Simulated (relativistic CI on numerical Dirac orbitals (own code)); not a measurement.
# Md³⁺: O4,5 absorption edge

Computed with this model: Dirac-Coulomb-Breit CI, KLI orbitals optimised for each configuration, model QED (radiative potential, 1s self-energy scaled to tabulated hydrogen-like ionisation energies), valence Slater integrals scaled by 0.8, multiplet model of core-to-valence dipole absorption; configurations [Rn] 5f12 → [Xe] 4f14 5d9 5f13 6s2 6p6; 10 K; Lorentzian 1 eV and Gaussian 0.3 eV FWHM. Energies are those of the free ion, without screening or charge transfer. The branching ratio is the share of the lower-energy edge in the whole absorption, uncertain by about 0.02 where the edges overlap. S is read from ⟨S²⟩ = S(S + 1).

Field parameters in Wybourne normalisation; cubic f-shell fields have B⁴₄ = √(5/14) B⁴₀ and B⁶₄ = −√(7/2) B⁶₀. The field is a parameter set, without covalency.

Computed curve for Oh, B40 = 5340, B60 = 620 cm⁻¹, scaled to 100 at the maximum (points under 2 are left out and the grid is thinned):

(Energy (eV), Intensity): (136.00, 2.2), (136.25, 2.6), (136.50, 3.0), (136.75, 3.6), (137.00, 4.3), (137.25, 5.4), (137.50, 7.0), (137.75, 9.4), (138.00, 13.5), (138.25, 20.6), (138.50, 32.3), (138.75, 46.3), (139.00, 50.1), (139.25, 39.9), (139.50, 28.6), (139.75, 21.8), (140.00, 16.8), (140.25, 12.9), (140.50, 10.4), (140.75, 9.1), (141.00, 8.8), (141.25, 9.1), (141.50, 10.0), (141.75, 11.8), (142.00, 14.8), (142.25, 19.8), (142.50, 28.5), (142.75, 43.9), (143.00, 67.9), (143.25, 89.2), (143.50, 84.2), (143.75, 60.1), (144.00, 40.0), (144.25, 28.8), (144.50, 23.5), (144.75, 21.9), (145.00, 23.6), (145.25, 28.9), (145.50, 39.3), (145.75, 55.4), (146.00, 76.5), (146.25, 98.5), (146.50, 100.0), (146.75, 74.7), (147.00, 47.7), (147.25, 30.5), (147.50, 20.7), (147.75, 14.8), (148.00, 11.1), (148.25, 8.7), (148.50, 7.0), (148.75, 5.8), (149.00, 4.8), (149.25, 4.1), (149.50, 3.6), (149.75, 3.1), (150.00, 2.8), (150.25, 2.5), (150.50, 2.2)

The ground state has S = 0.97, and the centroid lies at 143.84 eV.
